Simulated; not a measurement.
PBE exchange is replaced step by step with exact exchange (0 % is PBE, 25 % PBE0; no dispersion term), basis def2-SVP. System: [V(NH3)4(mal)]+ (C3H14N4O4V⁺). Charge 1, multiplicity 3. Geometry: PBE-D4/def2-SVP.

Geometry of the triplet:

```tsv
atom	x (Å)	y (Å)	z (Å)
V1	-0.024	-0.187	-0.466
N2	1.594	-0.614	0.962
H3	2.377	-1.231	0.701
H4	1.190	-1.018	1.827
H5	2.026	0.280	1.264
N6	-1.683	0.315	-1.783
H7	-1.695	1.346	-1.827
H8	-2.534	0.057	-1.259
H9	-1.809	-0.028	-2.746
O10	0.043	1.651	-0.045
C11	0.224	1.976	1.254
O12	1.261	2.453	1.675
C13	-0.951	1.552	2.144
C14	-1.050	0.021	2.107
O15	-0.805	-0.701	3.055
O16	-1.325	-0.457	0.874
H17	-1.889	1.990	1.748
H18	-0.772	1.887	3.180
N19	-0.177	-2.353	-0.923
H20	0.660	-2.946	-0.820
H21	-0.608	-2.638	-1.815
H22	-0.829	-2.657	-0.181
N23	1.488	0.211	-2.041
H24	1.714	1.201	-1.845
H25	1.185	0.180	-3.026
H26	2.388	-0.292	-2.015
```

HOMO and LUMO are taken over both spins.

| exact exchange (%) | HOMO (eV) | LUMO (eV) | gap (eV) | ⟨S²⟩ |
| --- | --- | --- | --- | --- |
| 0 | -7.86 | -7.21 | 0.65 | 2.017 |
| 5 | -8.38 | -7.03 | 1.35 | 2.016 |
| 10 | -8.89 | -6.84 | 2.05 | 2.016 |
| 15 | -9.38 | -6.64 | 2.74 | 2.015 |
| 35 | -11.08 | -5.74 | 5.34 | 2.012 |
| 50 | -12.17 | -4.97 | 7.19 | 2.010 |

(1) Estimate the row for 25 %.

## Answers

(1) 
| exact exchange (%) | HOMO (eV) | LUMO (eV) | gap (eV) | ⟨S²⟩ |
| --- | --- | --- | --- | --- |
| 25 | -10.29 | -6.21 | 4.08 | 2.013 |

Cost: 7 timed runs behind this (inputs of 26 atoms) needed 7.5 to 12 s of wall time each (median 8.5 s), on one NVIDIA H100 GPU, with 2 threads of AMD EPYC 7R13. Among them: PBE-D4/def2-SVP single point, 11 s. Launch command: `dft run in.yaml --threads 2 --pin off --events-out ev --progress --plain --max-ram 32768MiB --backend cuda --devices 0, --max-vram 18GiB`. The hosts and some GPUs were shared, so the times are rough. The program was a development build.
